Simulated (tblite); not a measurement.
C₄H₁₀B₂S₂Si.
Bonds: C1–B2, B2–C3, B2–C4, C4–C5 (double), C5–S6, S6–B7, B7–Si8, B7–S9, C4–S9. Hydrogens: H10, H11, H12 on C1; H13, H14, H15 on C3; H16 on C5; H17, H18, H19 on Si8.

Computed with GFN2-xTB (tblite), gas phase: L-BFGS steps from a force-field or distance-geometry start until the largest atomic force falls under 0.01 eV/Å.

Step 115: E = -662.8694 eV
```
atom  x, y, z in Å  |  force x, y, z in eV/Å
C1     -2.5951   -0.9112    0.3854    0.044   0.027  -0.004
B2     -1.7674    0.3016   -0.1860    0.009   0.037  -0.028
C3     -2.4913    1.5679   -0.7935   -0.009   0.023   0.042
C4     -0.2142    0.2876   -0.1721    0.025  -0.024   0.005
C5      0.5833    1.2895   -0.6031   -0.037  -0.018   0.015
S6      2.3086    1.1590   -0.4984   -0.006  -0.005  -0.026
B7      2.3233   -0.4884    0.2228   -0.014   0.023   0.008
Si8     3.9795   -1.3949    0.7663    0.065   0.003   0.037
S9      0.6756   -1.1144    0.4659   -0.056   0.009  -0.006
H10    -3.6122   -0.6439    0.6682    0.060  -0.006  -0.009
H11    -2.6789   -1.6729   -0.3916    0.001   0.008  -0.010
H12    -2.1208   -1.4034    1.2320    0.012   0.024  -0.010
H13    -3.5627    1.4315   -0.9178    0.019  -0.002  -0.026
H14    -2.3565    2.4177   -0.1218   -0.013  -0.022  -0.032
H15    -2.0746    1.8716   -1.7529   -0.045  -0.018   0.028
H16     0.2168    2.2113   -1.0232    0.000  -0.056   0.038
H17     5.1362   -0.9790   -0.0422   -0.035  -0.016   0.024
H18     3.9285   -2.8612    0.6989   -0.033   0.035  -0.012
H19     4.3123   -1.0591    2.1618    0.013  -0.022  -0.035
```

Step 116: E = -662.8706 eV
```
atom  x, y, z in Å  |  force x, y, z in eV/Å
C1     -2.5936   -0.9076    0.3888    0.033   0.017  -0.018
B2     -1.7662    0.3029   -0.1866    0.001   0.033  -0.010
C3     -2.4922    1.5635   -0.8011   -0.008   0.004   0.015
C4     -0.2136    0.2887   -0.1686   -0.003   0.032  -0.021
C5      0.5842    1.2928   -0.5942   -0.015  -0.043   0.031
S6      2.3091    1.1613   -0.4890   -0.003  -0.014  -0.012
B7      2.3213   -0.4879    0.2284    0.001   0.020   0.009
Si8     3.9807   -1.3963    0.7652    0.040   0.021   0.024
S9      0.6713   -1.1131    0.4640    0.003  -0.054   0.027
H10    -3.6096   -0.6396    0.6735    0.046   0.000  -0.013
H11    -2.6791   -1.6695   -0.3880   -0.002   0.008  -0.006
H12    -2.1199   -1.3996    1.2350    0.029   0.013   0.006
H13    -3.5617    1.4212   -0.9297   -0.001  -0.008  -0.036
H14    -2.3670    2.4166   -0.1344    0.003   0.016   0.009
H15    -2.0718    1.8653   -1.7589   -0.043  -0.014   0.009
H16     0.2197    2.2169   -1.0067   -0.027  -0.012   0.009
H17     5.1311   -0.9768   -0.0515   -0.039  -0.025   0.033
H18     3.9233   -2.8615    0.6926   -0.024   0.023  -0.014
H19     4.3243   -1.0679    2.1599    0.009  -0.018  -0.040
```

Step 117: E = -662.8715 eV
```
atom  x, y, z in Å  |  force x, y, z in eV/Å
C1     -2.5898   -0.8991    0.4013    0.021   0.000  -0.026
B2     -1.7641    0.3067   -0.1831   -0.032   0.053  -0.003
C3     -2.4936    1.5531   -0.8247   -0.016   0.011   0.017
C4     -0.2126    0.2935   -0.1545   -0.043   0.036  -0.038
C5      0.5833    1.3045   -0.5649   -0.005   0.018   0.018
S6      2.3074    1.1695   -0.4642    0.026  -0.010   0.006
B7      2.3198   -0.4888    0.2326    0.002   0.012   0.012
Si8     3.9824   -1.4014    0.7575    0.002   0.025   0.004
S9      0.6689   -1.1193    0.4555    0.036  -0.038   0.030
H10    -3.6036   -0.6296    0.6890    0.016   0.010  -0.011
H11    -2.6797   -1.6601   -0.3756   -0.009  -0.004  -0.012
H12    -2.1162   -1.3928    1.2457    0.049   0.011   0.019
H13    -3.5600    1.3980   -0.9705    0.024  -0.020  -0.028
H14    -2.3925    2.4177   -0.1675    0.017  -0.009  -0.007
H15    -2.0604    1.8453   -1.7802   -0.042  -0.006   0.023
H16     0.2185    2.2401   -0.9546   -0.014  -0.068   0.012
H17     5.1226   -0.9808   -0.0708   -0.019  -0.023   0.026
H18     3.9172   -2.8654    0.6785   -0.019   0.012  -0.013
H19     4.3427   -1.0817    2.1491    0.005  -0.010  -0.031
```

Problem. Estimate the geometry and energy of step 118. (The exact step hangs on the optimiser's Hessian estimate; all steps are aligned on step 117, rigid shifts and turns removed.)

Solution. E = -662.8720 eV, largest force 0.067 eV/Å
```
atom  x, y, z in Å  |  force x, y, z in eV/Å
C1     -2.5874   -0.8976    0.3998    0.013  -0.016  -0.005
B2     -1.7640    0.3091   -0.1827   -0.010   0.021   0.016
C3     -2.4940    1.5531   -0.8238   -0.003  -0.009  -0.021
C4     -0.2131    0.2947   -0.1518   -0.057  -0.016  -0.023
C5      0.5821    1.3040   -0.5636    0.042  -0.014   0.025
S6      2.3061    1.1683   -0.4673    0.040  -0.003   0.008
B7      2.3191   -0.4892    0.2314    0.013   0.014   0.022
Si8     3.9821   -1.4005    0.7585   -0.029   0.013  -0.012
S9      0.6688   -1.1186    0.4581    0.021  -0.037   0.030
H10    -3.6010   -0.6296    0.6880   -0.004   0.013  -0.008
H11    -2.6769   -1.6578   -0.3775   -0.008  -0.011  -0.017
H12    -2.1140   -1.3915    1.2445    0.050   0.011   0.011
H13    -3.5587    1.3968   -0.9703   -0.021  -0.025  -0.031
H14    -2.3938    2.4173   -0.1697    0.022   0.048   0.041
H15    -2.0610    1.8447   -1.7789   -0.031  -0.001  -0.003
H16     0.2151    2.2356   -0.9527   -0.032   0.022  -0.023
H17     5.1212   -0.9819   -0.0694    0.006  -0.012   0.008
H18     3.9150   -2.8639    0.6779   -0.019   0.002  -0.012
H19     4.3447   -1.0836    2.1483    0.007  -0.001  -0.005
```

The energy changes by -0.0005 eV. The first-order estimate −F·Δx gives -0.0011 eV and the mean of the old and new forces, exact on a quadratic surface, -0.0005 eV. The step makes an angle of 62° with the force vector and moves no atom by more than 0.006 Å.

The cost below is that of the whole relaxation. Time: 1.6 s of wall time. Hardware: one thread, Arm Neoverse V1 (aarch64), on a shared host.
